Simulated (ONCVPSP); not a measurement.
## Configuration tests for beryllium (Be) (ONCV)

beryllium, optimised norm-conserving Vanderbilt (ONCV), made with ONCVPSP 4.0.1 (LDA (Perdew-Zunger), scalar-relativistic). Core none, reference 1s2 2s1 (charge +1). Waves: 1s+2s: rc 0.65 bohr, ncon 4, nbas 9, qcut 21.3 1/bohr, 3 projectors, debl 2.5 Ha; p scattering state at 0.16 Ha: rc 0.65 bohr, ncon 5, nbas 9, qcut 12 1/bohr, 2 projectors, debl 3.2 Ha; d scattering state at 0.03 Ha: rc 0.55 bohr, ncon 4, nbas 8, qcut 20.7 1/bohr, 2 projectors, debl 3.1 Ha. Local part: polynomial inside 0.50 bohr (lpopt 5, dvloc0 0 Ha). Core correction: none.

Energies are relative to the spin-unpolarised reference configuration 1s2 2s1; without spin polarisation the order of configurations can differ from experiment.

```json
{"valence configuration": "1s2 2s2", "charge": "0", "ΔE all-electron (eV)": "-9.520", "error AE − PS (meV)": "+0.2"}
{"valence configuration": "1s2 2s0", "charge": "+2", "ΔE all-electron (eV)": "17.779", "error AE − PS (meV)": "+0.6"}
{"valence configuration": "1s2 2s1.5", "charge": "+0.5", "ΔE all-electron (eV)": "-5.768", "error AE − PS (meV)": "+0.1"}
{"valence configuration": "1s2 2s0 2p1", "charge": "+1", "ΔE all-electron (eV)": "3.814", "error AE − PS (meV)": "+0.7"}
```

Levels in the configuration 1s2 2s1.5:

| level | all-electron (eV) | pseudo (eV) |
| --- | --- | --- |
| 1s | -110.266 | -110.277 |
| 2s | -9.466 | -9.466 |

The ONCVPSP run behind this took 4.3 s (wall time) on one thread (processor not recorded).
